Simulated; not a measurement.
The numbers below are computed, except where a source is named.
Question: Coulomb parameter of the 4d shell of the rhodium ion Rh+ in the model configuration [Kr] 4d7 5s1, as a second difference U = [E(n + 0.25) + E(n - 0.25) - 2 E(n)] / (0.25)^2 with all orbitals relaxed. "Bare": the charge of the atom changes with n. "Screened": the 5s shell takes up the change at fixed total charge, which measures U(4d,4d) + U(5s,5s) - 2 U(4d,5s). Level of theory: scalar-relativistic Kohn-Sham, LDA (Slater exchange, Perdew-Wang correlation), spin-unpolarised, spherical densities, finite nucleus; Fermi nuclear charge, rms radius 4.4945 fm (a radial shooting solver on a logarithmic mesh with Libxc functionals). Estimate both.

Answer: U(bare) = 11.813 eV, U(screened by 5s) = 1.848 eV, against the Slater integral F0(4d,4d) = 16.731 eV with frozen orbitals.

Timing: 5 timed runs behind this needed 0.1 to 0.11 s of wall time each (median 0.1 s), on one thread (processor not recorded).
